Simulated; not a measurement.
Input (SVWN5/def2-TZVP):

Input:
```yaml
crystal:
  periodic: [false, false, false]
  atoms:
    - {symbol: B, position_ang: [-0.00000000, -0.00000000, -2.21817101]}
    - {symbol: I, position_ang: [0.00000000, 0.00000000, 0.20926142]}
basis:
  gaussian:
    orbitals: def2-TZVP
hamiltonian:
  xc: {name: SVWN5}
total_charge: -1
magnetization: {spin_polarized: true, initial_magnetization: 1}
relax: {f_tol: 0.003, max_steps: 100}
```

End of the output:

```
the calculation of the forces begins
reference -8756.68929769 eV, -321.8023961930 hartree; 16, 15 occupied and 65, 66 virtual orbitals, 536 factors
relax step   4: F+E_penalty+E_count = -8756.68927483 eV  Δ(F+E_penalty+E_count) = -1.118e-5 eV  max|allowed force component| = 1.093e-5 eV/Å  Δτ_max = 0.0010 Å  (26 SCF iters, accepted)
integrals: 0.01 GiB planned
536 factors; their error is unknown
mean field: 0.19 GiB planned
mean field evaluation 96: about -8756.1447 eV, gradient 5.1e0 eV
mean field evaluation 128: about -8754.7412 eV, gradient 9.6e-3 eV
mean field -8756.68927483 eV, -321.8023953528 hartree, gradient 6.6e-6 eV, S^2 0.753074; 5 other end points of the search recorded, 0 dependent functions left out
the calculation of the forces begins
reference -8756.68929769 eV, -321.8023961930 hartree; 16, 15 occupied and 65, 66 virtual orbitals, 536 factors
Total energy: -8756.68929769 eV, -321.8023961930 hartree
Atom 0 at    -0.000000     0.000000    -2.160496 Å, force     0.000000    -0.000000     0.000011 eV/Å
Atom 1 at     0.000000    -0.000000     0.151587 Å, force    -0.000000     0.000000    -0.000011 eV/Å
Dipole moment:    -0.000000     0.000000     1.259972 e Å
```
